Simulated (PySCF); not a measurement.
A series of related molecules.

All values: CAM-B3LYP/def2-SVPD (PySCF) at PBE0-D3(BJ)/def2-SVP geometries, gas phase, one conformer each. Core orbitals are frozen in the response; Δα² is half the sum of the squared differences of the principal polarisabilities. The calculation is non-relativistic, for germanium too.

Problem. Rank by HOMO energy, lowest first.
A. `CB(C)[SiH2][CH2][GeH3]`
B. `O=C[SiH2][CH2][GeH3]`
C. `[GeH3][CH2][SiH2]SC`
D. `FB(F)[SiH2][CH2][GeH3]`
E. `COC(=O)[SiH2][CH2][GeH3]`
F. `FC(=C([SiH2][CH2][GeH3])F)F`

Solution. D (-10.08 eV), E (-9.19 eV), F (-8.90 eV), A (-8.74 eV), B (-8.54 eV), C (-8.14 eV).

Problem. Rank by dipole moment, lowest first.
A. `[F:1][CH:2]([F:3])[SiH2:4][CH2:5][GeH3:6]` with F1–C2–Si4–C5 -171°, C2–Si4–C5–Ge6 -60°
B. `[CH3:1][B:2]([CH3:3])[SiH2:4][CH2:5][GeH3:6]` with C1–B2–Si4–C5 65°, B2–Si4–C5–Ge6 55°
C. `[CH2:1]=[CH:2][SiH2:3][CH2:4][GeH3:5]` with C1–C2–Si3–C4 -3°, C2–Si3–C4–Ge5 -177°
D. `[CH3:1][NH:2][SiH2:3][CH2:4][GeH3:5]` with C1–N2–Si3–C4 172°, N2–Si3–C4–Ge5 58°
E. `[F:1][B:2]([F:3])[SiH2:4][CH2:5][GeH3:6]` with F1–B2–Si4–C5 30°, B2–Si4–C5–Ge6 -53°
F. `[CH3:1][O:2][C:3](=[O:4])[SiH2:5][CH2:6][GeH3:7]` with C1–O2–C3–O4 -1°, O2–C3–Si5–C6 29°, C3–Si5–C6–Ge7 -56°

Solution. D (0.52 D), B (0.80 D), C (1.17 D), E (1.67 D), F (2.03 D), A (2.42 D).

Problem. Rank by vertical ionisation energy (ΔSCF), highest first.
A. `COC(=O)[SiH2][CH2][GeH3]`
B. `O=C[SiH2][CH2][GeH3]`
C. `FC(F)[SiH2][CH2][GeH3]`
D. `FC(F)=C(F)[SiH2][CH2][GeH3]`
E. `C=C[SiH2][CH2][GeH3]`
F. `CN[SiH2][CH2][GeH3]`

Solution. C (10.86 eV), E (10.06 eV), A (9.92 eV), D (9.76 eV), B (9.44 eV), F (8.83 eV).

All values together:

```tsv
SMILES	formula	μ (D)	HOMO (eV)	LUMO (eV)	α (Å³)	Δα (Å³)	electrons	α per electron (Å³)	ΔSCF removal energy (eV)
O=C[SiH2][CH2][GeH3]	C2H8GeOSi	2.31	-8.54	-0.48	12.69	3.64	74	0.171	9.44
C=C[SiH2][CH2][GeH3]	C3H10GeSi	1.17	-9.24	0.69	14.24	5.05	74	0.192	10.06
FC(F)[SiH2][CH2][GeH3]	C2H8F2GeSi	2.42	-10.00	0.74	12.51	2.85	84	0.149	10.86
CN[SiH2][CH2][GeH3]	C2H11GeNSi	0.52	-8.09	0.90	13.69	3.62	76	0.180	8.83
CC(=O)N[SiH2][CH2][GeH3]	C3H11GeNOSi	3.68	-9.07	0.64	15.54	4.63	90	0.173	9.77
COC(=O)[SiH2][CH2][GeH3]	C3H10GeO2Si	2.03	-9.19	0.46	15.04	4.11	90	0.167	9.92
CS[SiH2][CH2][GeH3]	C2H10GeSSi	0.69	-8.14	0.69	15.85	7.00	84	0.189	8.93
COC[SiH2][CH2][GeH3]	C3H12GeOSi	1.60	-9.09	0.99	14.96	3.12	84	0.178	9.85
FC(F)=C(F)[SiH2][CH2][GeH3]	C3H7F3GeSi	1.60	-8.90	0.53	14.35	5.15	98	0.146	9.76
FB(F)[SiH2][CH2][GeH3]	CH7BF2GeSi	1.67	-10.08	-0.04	12.58	3.20	82	0.153	10.81
CB(C)[SiH2][CH2][GeH3]	C3H13BGeSi	0.80	-8.74	-0.18	16.47	2.02	82	0.201	9.37
```

Conformers: `[O:1]=[CH:2][SiH2:3][CH2:4][GeH3:5]` with O1–C2–Si3–C4 16°, C2–Si3–C4–Ge5 -50°; `[CH2:1]=[CH:2][SiH2:3][CH2:4][GeH3:5]` with C1–C2–Si3–C4 -3°, C2–Si3–C4–Ge5 -177°; `[F:1][CH:2]([F:3])[SiH2:4][CH2:5][GeH3:6]` with F1–C2–Si4–C5 -171°, C2–Si4–C5–Ge6 -60°; `[CH3:1][NH:2][SiH2:3][CH2:4][GeH3:5]` with C1–N2–Si3–C4 172°, N2–Si3–C4–Ge5 58°; `[CH3:1][C:2](=[O:3])[NH:4][SiH2:5][CH2:6][GeH3:7]` with C1–C2–N4–Si5 179°, C2–N4–Si5–C6 -178°, N4–Si5–C6–Ge7 54°; `[CH3:1][O:2][C:3](=[O:4])[SiH2:5][CH2:6][GeH3:7]` with C1–O2–C3–O4 -1°, O2–C3–Si5–C6 29°, C3–Si5–C6–Ge7 -56°; `[CH3:1][S:2][SiH2:3][CH2:4][GeH3:5]` with C1–S2–Si3–C4 -178°, S2–Si3–C4–Ge5 -177°; `[CH3:1][O:2][CH2:3][SiH2:4][CH2:5][GeH3:6]` with C1–O2–C3–Si4 -175°, O2–C3–Si4–C5 59°, C3–Si4–C5–Ge6 -52°; `[F:1][C:2]([F:3])=[C:4]([F:5])[SiH2:6][CH2:7][GeH3:8]` with C2–C4–Si6–C7 50°, C4–Si6–C7–Ge8 178°; `[F:1][B:2]([F:3])[SiH2:4][CH2:5][GeH3:6]` with F1–B2–Si4–C5 30°, B2–Si4–C5–Ge6 -53°; `[CH3:1][B:2]([CH3:3])[SiH2:4][CH2:5][GeH3:6]` with C1–B2–Si4–C5 65°, B2–Si4–C5–Ge6 55°.

Problem. By how much does the ΔSCF value exceed −ε(HOMO) over the species that have both?

Solution. By 0.63 to 0.90 eV, 0.77 eV on average, over 11 species.

Run times: 11 timed runs behind this (TDDFT CAM-B3LYP/def2-SVPD; inputs of 13 to 19 atoms) took 73 s to 8.7 min of wall time each (median 5.2 min), on one thread of various Arm Neoverse processors. The hosts were shared, so the times are rough.
